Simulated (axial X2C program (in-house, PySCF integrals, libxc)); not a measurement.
# AtBr: from the spin-free to the two-component result

All values were computed with an axial X2C code built on PySCF integrals. Spin-free means the one-electron spin-free X2C Hamiltonian; two-component (2c) means X2C with spin–orbit coupling and atomic mean-field two-electron Coulomb and Gaunt terms, so the difference of the two also holds small scalar two-electron terms. Basis: At dyall-cv3z [12s14p10d5f1g], Br dyall-cv3z [8s9p6d4f1g] (cores contracted in-house); Gaussian nuclei, density fitting, unrestricted open shells. Masses: At 209.987 u, Br 78.918 u.

Spin-free state: M_S = 0, Λ = 0 (closed shell); fragments At + Br.

| level | Re (Å) | ωe (cm⁻¹) | De (eV) | μ (D) |
| --- | --- | --- | --- | --- |
| PBE0 | 2.552 | 248.8 | 2.122 | -1.28 |
| HF | 2.553 | 259.0 | 0.643 | -1.57 |
| MP2 | 2.559 | 251.0 | 1.993 | n/a |
| CCSD | 2.575 | 242.6 | 1.770 | n/a |
| CCSD(T) | 2.582 | 237.2 | 1.888 | n/a |
| TPSSh | 2.568 | 240.9 | 2.192 | -1.29 |

Correlated methods: 14 electrons correlated (number of frozen shells: At 5 s, 4 p, 3 d, 1 f; Br 3 s, 2 p, 1 d), 246 virtual spin orbitals or spinors in MP2, 90 natural virtuals in coupled cluster.

Dipoles are positive if Br is the positive end.

Two-component determinant lowest at the distance of the search:

Ω = 0 (closed shell); fragments At + Br.

```
  level  Re (Å)  ωe (cm⁻¹)  De (eV)  μ (D)
   PBE0   2.621      216.9    1.665  -2.30
     HF   2.622      225.1    0.105  -2.79
    MP2   2.619      223.6    1.467    n/a
   CCSD   2.637      215.1    1.245    n/a
CCSD(T)   2.646      209.3    1.366    n/a
  TPSSh   2.637      209.7    1.815  -2.25
```

(1) From the two tables, how do the constants change at the CCSD(T) level (2c against spin-free)?

The state is one determinant whose occupation by symmetry is held fixed; it was picked as the lowest of a PBE0 search that is not exhaustive. The closed shell is kept restricted, so the energy runs too high when the bond is stretched far. Dissociation energies refer to the lowest single-determinant-based atoms at the same level and basis. Coupled cluster ran in a truncated set of natural virtual spinors; the MP2 energy of the rest was added. (T) has no such correction and the atoms are truncated less, which lowers De at CCSD(T) by a hundredth of an eV or more. Without a current term, density functionals place determinants with orbital angular momentum somewhat too high. With the outer-core shells frozen, correlated bond lengths of heavy atoms tend to come out a few hundredths of an ångström too long.

## Answers

(1) At the CCSD(T) level Re rises by 0.064 Å and ωe falls by 27.9 cm⁻¹; De changes by -0.522 eV.

Timing: 10 timed runs behind this (inputs of 2 atoms) took 4.7 to 48 s of wall time each (median 14 s), on one thread of Arm Neoverse V1. The hosts were shared, so the times are rough.
